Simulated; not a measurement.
Mulliken charges of C2H5NSSi (`[SiH3]N=C=CS`) from ωB97M-V/def2-TZVPP (PBE0-D4/def2-TZVP geometry).

```csv
atom,x (Å),y (Å),z (Å),charge (e)
Si1,0.876,-0.824,1.750,0.281
N2,0.501,-0.908,0.053,-0.245
C3,-0.222,-0.325,-0.710,0.177
C4,-0.977,0.284,-1.600,-0.264
S5,-0.291,1.627,-2.500,-0.126
H6,0.066,0.210,2.445,-0.022
H7,2.318,-0.508,1.857,-0.011
H8,0.596,-2.162,2.318,-0.014
H9,-1.968,-0.093,-1.819,0.119
H10,-0.816,2.648,-1.792,0.105
```

**Question.** By hand: the dipole of these point charges (1 e Å = 4.8032 D).

**Answer.** Σ q r = (0.024, -0.048, 0.579) e Å, of length 0.581 e Å = 2.79 D.

**Question.** How does the dipole of the full density compare? (Estimate.)

**Answer.** The program gave: (-0.127, -0.024, 0.423) e Å, 2.12 D; the point charges give 1.32 times that, at 19° from its direction.

Point charges leave out the atoms' own dipoles, such as those of lone pairs, and Mulliken's split depends on the basis, so the two needn't agree.

Wall-clock times of runs on this molecule (10 atoms): PBE0-D4/def2-TZVPP single point, 3 s; PBE0-D4/def2-TZVP vibrational analysis, 2.2 min. They ran on 4 threads of Arm Neoverse V1. The hosts were shared, so the times are rough. The program was a development build.
